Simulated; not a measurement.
Species: Pb3+. Configuration: [Xe] 4f14 5d10 6s1.

All-electron calculation, Dirac Kohn-Sham, BLYP, spin-unpolarised, spherical densities, finite nucleus; Fermi nuclear charge, rms radius 5.5012 fm. Program: a radial shooting solver on a logarithmic mesh with Libxc functionals.

Energy parts (hartree):
| part | energy |
|---|---|
| total | -20921.7854 |
| kinetic | 24328.6446 |
| electron-nucleus | -52847.5650 |
| Hartree | 7987.5653 |
| exchange-correlation | -390.4302 |

Orbitals (lengths in bohr, moments of r in powers of bohr; <r^-3> diverges for s and p1/2; r(90%) holds 90 % of the orbital's charge):
orbital  occ.  eigenvalue (hartree)  <r^-3>  r(90%)
1s1/2       2             -3232.263       -  0.0294
2s1/2       2             -578.5412       -   0.105
2p1/2       2             -555.9127       -  0.0918
2p3/2       4             -475.4355   23390   0.104
3s1/2       2             -139.6562       -   0.256
3p1/2       2             -129.3811       -   0.248
3p3/2       4             -111.4267    5523   0.270
3d3/2       4             -94.43112   969.5   0.244
3d5/2       6             -90.60956   791.4   0.251
4s1/2       2             -32.41814       -   0.551
4p1/2       2             -27.96017       -   0.560
4p3/2       4             -23.56377    1358   0.608
4d3/2       4             -16.27642   216.4   0.633
4d5/2       6             -15.45583   172.4   0.649
5s1/2       2              -6.32759       -    1.22
4f5/2       6              -6.02140   37.89   0.716
4f7/2       8              -5.83643   35.89   0.726
5p1/2       2              -4.80324       -    1.31
5p3/2       4              -3.97856   250.8    1.45
5d3/2       4              -1.86733   26.53    1.89
5d5/2       6              -1.76937   20.59    1.95
6s1/2       1              -1.37994       -    3.01
6p1/2       0              -1.04004       -    3.51
6p3/2       0              -0.94000   30.81    3.81

The highest occupied level is 6s1/2 at -37.550 eV. For comparison, the ionisation energy in NIST's Atomic Spectra Database is 42.333 eV (measured). In exact Kohn-Sham theory the highest level is minus the ionisation energy, but local and semilocal functionals leave it too shallow, through self-interaction and a potential that decays too fast; potentials with the right tail come closer.

Beside tabulated values, note that spin-unpolarised runs miss the spin-polarisation part of the exchange energy of open shells.

Timing: the calculation behind this took 0.2 s of wall time on one thread (processor not recorded).
